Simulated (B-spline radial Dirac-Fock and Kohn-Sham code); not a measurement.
**The N7-O45O45 Auger spectrum of Cf**

System: atomic californium, 1s2 2s2 2p6 3s2 3p6 3d10 4s2 4p6 4d10 4f14 5s2 5p6 5d10 5f10 6s2 6p6 7s1 7p1 (not the ground configuration).

These are calculated numbers from a radial B-spline solver; the model is multi-electron Dirac-Fock with separately optimised hole states, Breit and Lamb-shift corrections added in first order. The two-hole levels come from diagonalising the Coulomb interaction among the jj configurations; intensities are independent-particle Coulomb rates. Kinetic energies are from the vacuum level. The model has no electron correlation. Open outer shells are spectators and are not coupled to the holes.

```
kinetic energy (eV)  J  leading jj holes (weight)  leading LS term (weight)
              212.0  0                O4O4 (0.98)                ¹S0 (0.55)
              217.9  2                O4O4 (0.99)                ³F2 (0.57)
              227.9  4                O4O5 (0.99)                ¹G4 (0.88)
              228.4  1                O4O5 (1.00)                ³P1 (1.00)
              229.4  2                O4O5 (0.99)                ³P2 (0.51)
              231.6  3                O4O5 (1.00)                ³F3 (1.00)
              237.1  0                O5O5 (0.98)                ³P0 (0.55)
              241.6  2                O5O5 (1.00)                ¹D2 (0.49)
              243.7  4                O5O5 (0.99)                ³F4 (0.88)
```

The intensity is shared as follows: 227.9 eV 51.3 %, 243.7 eV 20.7 %, 241.6 eV 8.8 %, 231.6 eV 6.7 %, 229.4 eV 4.4 %, 212.0 eV 3.7 %, 217.9 eV 3.0 %, 237.1 eV 1.4 %, 228.4 eV 0.1 %.

The strongest line, by its leading LS label ¹G4, lies at 227.9 eV. The mean weight of the leading component is 0.99 in jj and 0.72 in LS coupling, so jj labels describe these levels better.
